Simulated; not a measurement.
U69+, 23 electrons, occupied as [Ar] 3d5. Calculated with a radial shooting solver on a logarithmic mesh with Libxc functionals: Dirac Kohn-Sham, exchange-only PBE, spin-unpolarised, spherical densities, finite nucleus; open shells fill j = l - 1/2 first; Fermi nuclear charge, rms radius 5.8571 fm. Some entries of the table are withheld. Estimate them.

orbital  occ.  eigenvalue (Ry)  <r^2> (bohr^2)  <1/r> (bohr^-1)
1s1/2       2              (1)             (2)            122.4
2s1/2       2        -1962.912        0.003821            31.12
2p1/2       2        -1910.815        0.002627            31.07
2p3/2       4        -1626.716        0.003762            22.91
3s1/2       2        -740.8603         0.02306            11.84
3p1/2       2        -719.2429         0.02049            11.75
3p3/2       4        -647.1848         0.02553            9.561
3d3/2       4        -616.0731         0.01869            9.423
3d5/2       1        -600.7991         0.02000            8.981

Answer. 
(1) 1s1/2 eigenvalue (Ry): -8884.865
(2) 1s1/2 <r^2> (bohr^2): 0.0002620

Timing: the run behind this took 0.07 s on one thread (processor not recorded).
